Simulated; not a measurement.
GaH5O (SMILES O.[GaH3]) moved off its minimum; all values from the program, cores frozen in correlated methods.
(charge 0, multiplicity 1)
```xyz
7

Ga    -0.4293     0.1544    -0.0173
H     -0.6613     0.7590     1.5177
H      0.0236     1.2398    -1.2508
H     -1.2532    -0.9579    -0.7070
O      1.3733    -0.8615     0.4583
H      1.9031    -0.2646     0.6461
H      1.7403    -1.0919    -0.4243
```

Give the forces (eV/Å), the total energy and the dipole at CCSD(T)/cc-pVTZ.


```csv
atom,Fx,Fy,Fz
Ga1,-0.376,1.733,0.055
H2,0.134,-0.377,-0.822
H3,0.126,-0.561,0.899
H4,-0.324,-0.722,0.025
O5,-6.899,-8.873,-4.586
H6,7.982,9.325,3.868
H7,-0.643,-0.526,0.561
```
Energy -2001.4345 hartree, dipole 4.11 D.
